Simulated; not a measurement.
Program: an electronic-structure code. Geometries: PBE0-D4/def2-TZVP. ΔE: electronic, gas phase. CCSD(T)/CBS is the MP2 limit (def2-TZVPP, def2-QZVPP) plus CCSD(T) − MP2 in def2-TZVPP, frozen cores. For Ge outer-core shells are correlated without core-valence functions, which leaves a few kJ/mol of doubt a bond. Scalar relativity is left out up to krypton. One conformer a species, not always the lowest.

Reaction (substitution at a C–Ge bond): `[CH3][Ge]([CH3])([CH3])[CH3]` + `CB(O)S` → `COB(C)S` + `[CH3][GeH]([CH3])[CH3]`

```tsv
species	HF/def2-QZVPP energy (Eh)
`[CH3][Ge]([CH3])([CH3])[CH3]`	-2233.96260
`CB(O)S`	-538.04342
`COB(C)S`	-577.07749
`[CH3][GeH]([CH3])[CH3]`	-2194.90257
```

(1) Work out ΔE.

Largest T1 diagnostic among the species: 0.012.

Results:

(1) ΔE = (-577.07749) + (-2194.90257) − (-2233.96260) − (-538.04342) = 0.02596 Eh = +0.71 eV. CCSD(T)/CBS gives +0.85 eV.

In def2-TZVPP, CCSD(T) changes the Hartree–Fock value by +0.14 eV (the triples alone add +0.01 eV) and MP2 changes it by +0.21 eV. Leaving LDA and LC-ωPBE aside and taking each functional with its dispersion term where it has one, the values, not all of them listed here, spread over 0.11 eV, from BLYP-D4 to PBE-QIDH. LDA lies −0.05 eV from PBE without D4. At CCSD(T), def2-SVP lies −0.17 eV from the extrapolated value and def2-TZVPP +0.01 eV.

Wall times of runs on species here (9 to 17 atoms): BLYP-D4/def2-TZVPP single point (4 runs), 1.5 to 2.4 s each on 2 to 4 threads, plus one NVIDIA H100 GPU for one of the runs; PBE0-D4/def2-TZVP vibrational analysis (3 runs), 87 s to 2.5 min each on 2 to 4 threads. They ran on various AMD EPYC and Intel Xeon processors (where recorded). Some hosts and some GPUs were shared, and the program was a development build.
